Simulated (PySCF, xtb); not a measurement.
C₅H₆O, SMILES C=C[C@H]1C=CO1.

GFN2-xTB (xtb) at its own geometry gives an orbital gap of 4.65 eV and a dipole moment of 1.32 D.

The structure is a stationary point at ωB97X-D3(BJ)/def2-SVP. The structure was generated by enumeration; whether it is a known compound was not checked. Other conformers were not sampled.

Question: What does r2SCAN/def2-TZVP (PySCF) give? (The exact figures need the calculation; the answer reports its results.)

Answer: gap 4.84 eV (levels -5.62 and -0.78 eV), dipole 1.17 D.
